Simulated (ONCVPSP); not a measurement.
LDA (Perdew-Zunger) ONCV dataset for Nd (Z = 60), scalar-relativistic all-electron reference.

Input for ONCVPSP 4.0.1:

```
# ATOM AND REFERENCE CONFIGURATION
# atsym  z   nc   nv     iexc    psfile
  Nd 60.00    9    4        3      upf
#
#   n    l    f
    1    0    2.00
    2    0    2.00
    2    1    6.00
    3    0    2.00
    3    1    6.00
    3    2   10.00
    4    0    2.00
    4    1    6.00
    4    2   10.00
    4    3    4.00
    5    0    2.00
    5    1    6.00
    6    0    1.00
#
# PSEUDOPOTENTIAL AND OPTIMIZATION
# lmax
    3
#
#   l,   rc,      ep,       ncon, nbas, qcut
    0    2.80    0.00    4    7    4.00
    1    2.10    0.00    4    8    7.40
    2    2.50    0.23    4    7    3.50
    3    0.95    0.00    5   10   19.10
#
# LOCAL POTENTIAL
# lloc, lpopt,  rc(5),   dvloc0
    4    5    0.75    6.00
#
# VANDERBILT-KLEINMAN-BYLANDER PROJECTORs
# l, nproj, debl
    0    2    1.10
    1    2    4.00
    2    2    1.10
    3    2    3.70
#
# MODEL CORE CHARGE
# icmod, fcfact, rcfact
    3    4.25    1.05
#
# LOG DERIVATIVE ANALYSIS
# epsh1, epsh2, depsh
   -3.00    5.00    0.02
#
# OUTPUT GRID
# rlmax, drl
    6.00    0.01
#
# TEST CONFIGURATIONS
# ncnf
    4
# nvcnf
#   n    l    f
    4
    4    3    4.00
    5    0    2.00
    5    1    6.00
    6    0    2.00
#
    4
    4    3    4.00
    5    0    2.00
    5    1    6.00
    6    0    0.00
#
    4
    4    3    3.00
    5    0    2.00
    5    1    6.00
    6    0    0.00
#
    5
    4    3    3.00
    5    0    2.00
    5    1    6.00
    6    0    1.00
    5    2    1.00
#
```

Command:

```bash
oncvpsp.x < Nd.dat > Nd.out
```

The program printed (shortened: citation, most of the input echo, consistency checks and plot data are left out):

```
ONCVPSP  (Optimized Norm-Conservinng Vanderbilt PSeudopotential)
scalar-relativistic version 4.0.1

#   n    l    f        energy (Ha)
    1    0    2.00    -1.5936884E+03
    2    0    2.00    -2.5799169E+02
    2    1    6.00    -2.3076063E+02
    3    0    2.00    -5.6123597E+01
    3    1    6.00    -4.7535328E+01
    3    2   10.00    -3.5591784E+01
    4    0    2.00    -1.1319327E+01
    4    1    6.00    -8.5045778E+00
    4    2   10.00    -4.5031090E+00
    4    3    4.00    -2.9089791E-01
    5    0    2.00    -1.7132400E+00
    5    1    6.00    -1.0358657E+00
    6    0    1.00    -3.1071417E-01

Reference configufation results
  iterations    34
  all-electron total energy (Ha)   -9.61687899D+03

Begin loop to  construct optimized pseudo wave functions
and semi-local pseudopoentials for all angular momenta

Calculating optimized projector #   1

 for l=   0

    Fraction of norm inside rc  0.986589
    Optimizing pswf for qcut=   4.00 a_B^-1,  ecut=   8.02 Ha
    Residual kinetic energy error=  3.80D-06 Ha

    Energy error per electron        Cutoff
         Ha          eV             Ha
         0.01000     0.27211        2.29
         0.00100     0.02721        3.19
         0.00010     0.00272        5.68
         0.00001     0.00027        7.38

Calculating optimized projector #   2

 for l=   0

    Fraction of norm inside rc  0.168011
    Optimizing pswf for qcut=   4.00 a_B^-1,  ecut=   8.02 Ha
    Residual kinetic energy error=  3.59D-05 Ha

    Energy error per electron        Cutoff
         Ha          eV             Ha
         0.01000     0.27211        2.04
         0.00100     0.02721        4.61
         0.00010     0.00272        7.13
         0.00001     0.00027       14.61

   Wellstate for l =  1  n =  8
     eigenvalue =   2.9641
     asymptotic potential =   3.4641
     half-point radius =  3.9821

Calculating optimized projector #   1

 for l=   1

    Fraction of norm inside rc  0.767196
    Optimizing pswf for qcut=   7.40 a_B^-1,  ecut=  27.37 Ha
    Residual kinetic energy error=  2.50D-08 Ha

    Energy error per electron        Cutoff
         Ha          eV             Ha
         0.01000     0.27211       10.65
         0.00100     0.02721       15.46
         0.00010     0.00272       19.04
         0.00001     0.00027       21.77

Calculating optimized projector #   2

 for l=   1

    Fraction of norm inside rc  0.104567
    Optimizing pswf for qcut=   7.40 a_B^-1,  ecut=  27.37 Ha
    Residual kinetic energy error=  5.78D-07 Ha

    Energy error per electron        Cutoff
         Ha          eV             Ha
         0.01000     0.27211       13.05
         0.00100     0.02721       18.43
         0.00010     0.00272       21.79
         0.00001     0.00027       24.52

WARNING wellstate: moderately localized bound state found for n= 5 l=  2
WARNING scattering state with energy  0.05000000
WARNING will be used for the first projector

   Wellstate for l =  2  n =  6
     eigenvalue =   0.0500
     asymptotic potential =   0.5500
     half-point radius =  8.4177

   Wellstate for l =  2  n =  7
     eigenvalue =   1.1500
     asymptotic potential =   1.6500
     half-point radius =  5.1162

Calculating optimized projector #   1

 for l=   2

    Fraction of norm inside rc  0.157218
    Optimizing pswf for qcut=   3.50 a_B^-1,  ecut=   6.13 Ha
    Residual kinetic energy error=  8.97D-04 Ha

    Energy error per electron        Cutoff
         Ha          eV             Ha
         0.01000     0.27211        4.19
         0.00100     0.02721        6.04
         0.00010     0.00272       13.69
         0.00001     0.00027       25.51

Calculating optimized projector #   2

 for l=   2

    Fraction of norm inside rc  0.129680
    Optimizing pswf for qcut=   3.50 a_B^-1,  ecut=   6.13 Ha
    Residual kinetic energy error=  5.42D-03 Ha

    Energy error per electron        Cutoff
         Ha          eV             Ha
         0.01000     0.27211        5.58
         0.00100     0.02721        7.47
         0.00010     0.00272       13.52
         0.00001     0.00027       25.25

   Wellstate for l =  3  n =  6
     eigenvalue =   3.4091
     asymptotic potential =   3.9091
     half-point radius =  2.5813

Calculating optimized projector #   1

 for l=   3

    Fraction of norm inside rc  0.519162
    Optimizing pswf for qcut=  19.12 a_B^-1,  ecut= 182.79 Ha
    Residual kinetic energy error=  9.07D-06 Ha

    Energy error per electron        Cutoff
         Ha          eV             Ha
         0.01000     0.27211      125.38
         0.00100     0.02721      146.46
         0.00010     0.00272      163.04
         0.00001     0.00027      182.97

Calculating optimized projector #   2

 for l=   3

    Fraction of norm inside rc  0.054443
    Optimizing pswf for qcut=  19.12 a_B^-1,  ecut= 182.79 Ha
    Residual kinetic energy error=  5.00D-06 Ha

    Energy error per electron        Cutoff
         Ha          eV             Ha
         0.01000     0.27211      117.94
         0.00100     0.02721      143.45
         0.00010     0.00272      162.43
         0.00001     0.00027      177.83

Construct Vanderbilt / Kleinmman-Bylander projectors

B matrix Hermiticity error, ll=   0
   1   2    1.1027E-04

  Orthonormal projector coefficients  1.8430E+01  8.4373E-01

B matrix Hermiticity error, ll=   1
   1   2    3.0999E-04

  Orthonormal projector coefficients  1.4497E+01  1.2279E+00

B matrix Hermiticity error, ll=   2
   1   2    4.1325E-05

  Orthonormal projector coefficients  8.1814E+00  9.4254E-01

B matrix Hermiticity error, ll=   3
   1   2   -6.3125E-04

  Orthonormal projector coefficients -2.4560E+01 -6.3867E+00

Model core correction analysis
  based on d2Exc/dn_idn_j

d2excae - all-electron derivatives

   -1.674199D-02   -1.297329D-02   -1.051571D-02   -2.589481D-03
   -1.297241D-02   -2.298435D-02   -2.047097D-02   -2.465438D-03
   -1.051485D-02   -2.047096D-02   -2.075369D-02   -4.540555D-03
   -2.587504D-03   -2.465036D-03   -4.538310D-03   -3.536882D-02

d2excps - pseudofunction derivatives with no core correction

   -5.049055D-02   -3.064225D-02   -1.534174D-02   -4.399762D-03
   -3.064365D-02   -2.793215D-02   -2.141435D-02   -3.137373D-03
   -1.534171D-02   -2.141475D-02   -2.380143D-02   -4.593891D-03
   -4.398441D-03   -3.137737D-03   -4.592498D-03   -3.544722D-02

rms 2nd derivative error    1.076174E-02

rmatch, rhocmatch    1.0741    5.7617

Teter function model core charge with specified parameters

d2excps - pseudofunction derivatives with core correction

   -3.729615D-02   -2.450535D-02   -1.399174D-02   -3.716109D-03
   -2.450534D-02   -2.415765D-02   -2.038880D-02   -2.731557D-03
   -1.399144D-02   -2.038910D-02   -2.327992D-02   -4.501729D-03
   -3.714211D-03   -2.731151D-03   -4.499472D-03   -3.540209D-02

rms 2nd derivative error    6.722613E-03

Pseudoatom total energy  -57.556592

Diagnostic tests using Vanderbilt-Kleinman-Bylander pseudopotentials
  1 or more projectors used as specified by nproj input data

   l    rcore       rmatch      e in        delta e   norm test  slope test

   0   2.8139847   2.8994233  -1.7132400   0.0000005   1.0001157   1.0001050
   0   2.8139847   2.8994233  -0.3107142   0.0000003   1.0000166   1.0000131

   1   2.1116340   2.1757478  -1.0358657  -0.0000021   1.0000828   1.0000930
   1   2.1116340   2.1757478   2.9641343   0.0000692   1.0001931   1.0001931

   2   2.5116556   2.5879149   0.0500000   0.0000005   1.0000789   1.0000789
   2   2.5116556   2.5879149   1.1500000   0.0000081   1.0002015   1.0002015

   3   0.9529875   0.9819223  -0.2908979   0.0001095   1.0002282   1.0000718
   3   0.9529875   0.9819223   3.4091021  -0.0000285   1.0007007   1.0007007

 Testing for bound ghosts
   n   l    E NL Schr. Eq   E Basis Diag.   E Cutoff

       0                      -13.218758     24.20  WARNING - GHOST(-)
   1   0       -1.713240       -1.713145     24.20
   2   0       -0.310714       -0.307313     24.20

       1                       -3.782822     67.96  WARNING - GHOST(-)
   2   1       -1.035868       -1.035830     67.96

   3   2       -0.276948       -0.274450     41.38

   4   3       -0.290788       -0.255733    671.74

 Testing for highly-localized positive-energy ghosts
       l    <radius>/rc     E Basis Diag.   E Cutoff

       2        0.500482        4.029907     41.38  WARNING - GHOST(+)

Test configuration 0

   n   l     f        eae           eps        diff
   1   0  2.0000-1593.68837291
   2   0  2.0000 -257.99168854
   2   1  6.0000 -230.76062904
   3   0  2.0000  -56.12359734
   3   1  6.0000  -47.53532768
   3   2 10.0000  -35.59178390
   4   0  2.0000  -11.31932739
   4   1  6.0000   -8.50457783
   4   2 10.0000   -4.50310899
   4   3  4.0000   -0.29089791   -0.29078837    1.10D-04
   5   0  2.0000   -1.71323999   -1.71323952    4.71D-07
   5   1  6.0000   -1.03586572   -1.03586783   -2.11D-06
   6   0  1.0000   -0.31071417   -0.31071383    3.45D-07

    Total energies and differences
      AE_ref= -9.61687899D+03  AE_tst= -9.61687899D+03  dif=  0.00D+00
      PS_ref= -5.75565921D+01  PS_tst= -5.75565921D+01  dif=  1.85D-13
      PSP excitation error= -1.85D-13

Test configuration 1

   n   l     f        eae           eps        diff
   1   0  2.0000-1593.46745877
   2   0  2.0000 -257.77186388
   2   1  6.0000 -230.54066193
   3   0  2.0000  -55.90520564
   3   1  6.0000  -47.31690493
   3   2 10.0000  -35.37322460
   4   0  2.0000  -11.10038552
   4   1  6.0000   -8.28543358
   4   2 10.0000   -4.28361810
   4   3  4.0000   -0.07121548   -0.07053290    6.83D-04
   5   0  2.0000   -1.49096363   -1.49142954   -4.66D-04
   5   1  6.0000   -0.81438921   -0.81448764   -9.84D-05
   6   0  2.0000   -0.13373893   -0.13377756   -3.86D-05

    Total energies and differences
      AE_ref= -9.61687899D+03  AE_tst= -9.61709969D+03  dif= -2.21D-01
      PS_ref= -5.75565921D+01  PS_tst= -5.77770651D+01  dif= -2.20D-01
      PSP excitation error= -2.22D-04

Test configuration 2

   n   l     f        eae           eps        diff
   1   0  2.0000-1593.94645582
   2   0  2.0000 -258.24804963
   2   1  6.0000 -231.01718146
   3   0  2.0000  -56.37788357
   3   1  6.0000  -47.78965510
   3   2 10.0000  -35.84630832
   4   0  2.0000  -11.57423194
   4   1  6.0000   -8.75973725
   4   2 10.0000   -4.75869157
   4   3  4.0000   -0.54601208   -0.54727641   -1.26D-03
   5   0  2.0000   -1.97145854   -1.97115557    3.03D-04
   5   1  6.0000   -1.29179102   -1.29162539    1.66D-04

    Total energies and differences
      AE_ref= -9.61687899D+03  AE_tst= -9.61647511D+03  dif=  4.04D-01
      PS_ref= -5.75565921D+01  PS_tst= -5.71526436D+01  dif=  4.04D-01
      PSP excitation error= -7.29D-05

Test configuration 3

   n   l     f        eae           eps        diff
   1   0  2.0000-1594.58140201
   2   0  2.0000 -258.90611986
   2   1  6.0000 -231.67173986
   3   0  2.0000  -57.06761510
   3   1  6.0000  -48.47860356
   3   2 10.0000  -36.53237616
   4   0  2.0000  -12.24264231
   4   1  6.0000   -9.42176852
   4   2 10.0000   -5.40900224
   4   3  3.0000   -1.14344864   -1.15236884   -8.92D-03
   5   0  2.0000   -2.48718289   -2.51370462   -2.65D-02
   5   1  6.0000   -1.77259878   -1.76894465    3.65D-03

    Total energies and differences
      AE_ref= -9.61687899D+03  AE_tst= -9.61563875D+03  dif=  1.24D+00
      PS_ref= -5.75565921D+01  PS_tst= -5.63131573D+01  dif=  1.24D+00
      PSP excitation error= -3.20D-03

Test configuration 4

   n   l     f        eae           eps        diff
   1   0  2.0000-1593.91533057
   2   0  2.0000 -258.23886650
   2   1  6.0000 -231.00442871
   3   0  2.0000  -56.40511343
   3   1  6.0000  -47.81604315
   3   2 10.0000  -35.86904819
   4   0  2.0000  -11.58171187
   4   1  6.0000   -8.76075381
   4   2 10.0000   -4.74784879
   4   3  3.0000   -0.48745094   -0.49753903   -1.01D-02
   5   0  2.0000   -1.83634959   -1.86284746   -2.65D-02
   5   1  6.0000   -1.13456840   -1.13143279    3.14D-03
   6   0  1.0000   -0.33176547   -0.33402488   -2.26D-03
   5   2  1.0000   -0.32272790   -0.31923185    3.50D-03

    Total energies and differences
      AE_ref= -9.61687899D+03  AE_tst= -9.61679189D+03  dif=  8.71D-02
      PS_ref= -5.75565921D+01  PS_tst= -5.74652554D+01  dif=  9.13D-02
      PSP excitation error= -4.24D-03
```

Note: ghosts flagged at negative energy: s at -359.7 eV, p at -102.9 eV; GHOST(+) flagged for d at 109.7 eV. A true bound ghost makes a file unfit for plane-wave use.

The run took about 7.8 s on one core of a shared server CPU.
